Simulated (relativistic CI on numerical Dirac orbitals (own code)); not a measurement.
Calculated at this level of theory: Dirac-Coulomb-Breit CI, KLI orbitals optimised for each configuration, model QED, unscaled Slater integrals (own radial code, finite nucleus).

Configuration list (outside the closed core [Ne]): 3s²3p⁶3d⁸, 3s²3p⁵3d⁹, 3s²3p⁴3d¹⁰, 3s3p⁶3d⁹, 3p⁶3d¹⁰, 3s²3p⁶3d⁷4s, 3s3p⁵3d¹⁰, 3s²3p⁶3d⁷4p, 3s²3p⁶3d⁷4d, 3s²3p⁴3d⁹4s, 3s²3p⁵3d⁸4s, 3s²3p⁶3d⁶4s², 3s²3p⁶3d⁷4f, 3s²3p⁴3d⁹4p, 3s²3p⁶3d⁶4s4p, 3s²3p⁵3d⁸4p, 3s²3p⁴3d⁹4d, 3s²3p⁶3d⁶4s4d, 3s²3p⁶3d⁷5s, 3s²3p⁶3d⁶4p², 3s²3p⁵3d⁷4s², 3s²3p⁵3d⁸4d, 3s3p⁵3d⁹4s, 3s²3p⁶3d⁷5p, 3s²3p⁵3d⁸4f, 3s²3p⁶3d⁶4p4d, 3s²3p⁵3d⁷4s4p, 3s²3p⁶3d⁷5d, 3s3p⁶3d⁸4s, 3s3p⁵3d⁹4p, 3s²3p⁶3d⁷5f, 3s²3p⁶3d⁷5g, 3s²3p⁵3d⁷4p², 3s²3p⁴3d⁸4s², 3s²3p⁶3d⁷6s, 3s3p⁶3d⁷4s². Levels of other configurations are missing.

At this charge energies of transitions that change n are usually good to better than 1 %, and those within a shell (Δn = 0) to a few per cent.

Outline of the computed level scheme of Lv XCI. Lowest level of each configuration: 3s²3p⁶3d⁸ ³F4 at 0.00 eV; 3s²3p⁵3d⁹ ³F°4 at 1235.29 eV; 3s²3p⁴3d¹⁰ ³P2 at 2528.68 eV; 3s²3p⁶3d⁷4s ⁵F5 at 4293.02 eV; 3s²3p⁶3d⁷4p ³F°4 at 4497.16 eV.

Some strong electric-dipole decays among the lowest 45 levels: 3s²3p⁵3d⁹ ³F°3 → 3s²3p⁶3d⁸ ¹G4 (2.4e+14 s⁻¹); 3s²3p⁵3d⁹ ³P°2 → 3s²3p⁶3d⁸ ³P2 (1.4e+14 s⁻¹); 3s²3p⁵3d⁹ ³P°2 → 3s²3p⁶3d⁸ ³F3 (1.1e+14 s⁻¹); 3s²3p⁵3d⁹ ³F°3 → 3s²3p⁶3d⁸ ³F3 (9.7e+13 s⁻¹); 3s²3p⁵3d⁹ ³F°3 → 3s²3p⁶3d⁸ ³P2 (2.7e+13 s⁻¹); 3s²3p⁴3d¹⁰ ³P2 → 3s²3p⁵3d⁹ ³D°3 (1.7e+13 s⁻¹); 3s²3p⁵3d⁹ ³D°3 → 3s²3p⁶3d⁸ ³F4 (1.6e+13 s⁻¹); 3s²3p⁵3d⁹ ³F°3 → 3s²3p⁶3d⁸ ¹G4 (9.7e+12 s⁻¹).

LS names give the leading component of a level, which can be under half, so a name can repeat, a term be missing and a line seem to break the LS rules.

Time and hardware: the calculation behind this needed 10 s of wall time on one thread (processor not recorded).
